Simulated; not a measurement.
Polarisability of neutral lead, [Hg] 6p2, at imaginary frequency. All-electron calculation, scalar-relativistic Kohn-Sham, LDA (Slater exchange, Perdew-Wang correlation), spin-polarised, spherical densities, finite nucleus; open shells are filled with parallel spins first (spin-orbit coupling, left out, can overturn this in heavy ions); Fermi nuclear charge, rms radius 5.5012 fm. Program: a radial shooting solver on a logarithmic mesh with Libxc functionals. Response by self-consistent Sternheimer equations with the Hartree and adiabatic LDA kernel, the relativistic mass of each level held fixed and spin-orbit coupling left out.

w (hartree)  alpha1(iw) (bohr^3)
0.00266                    66.83
0.0143                     66.42
0.0360                     64.28
0.0697                     58.54
0.118                      48.78
0.186                      37.20
0.280                      26.47
0.413                      17.93
0.605                      11.72
0.892                      7.462
1.35                       4.577
2.12                       2.592
3.59                       1.248
6.94                      0.4568
17.5                      0.1074

Static values: alpha1 = 66.84 bohr^3 (9.905 angstrom^3; uncoupled 94.61). C6 = 768.4, triple-dipole C9 = 34900 atomic units. One-pole (London) frequency 4 C6 / (3 alpha1^2) = 0.229 hartree, against 0.149 for minus the highest occupied eigenvalue. Recommended static value: 47 bohr^3 (Schwerdtfeger and Nagle, 2023 table).

Time and hardware: the calculation behind this needed 2.3 s of wall time on one thread (processor not recorded).
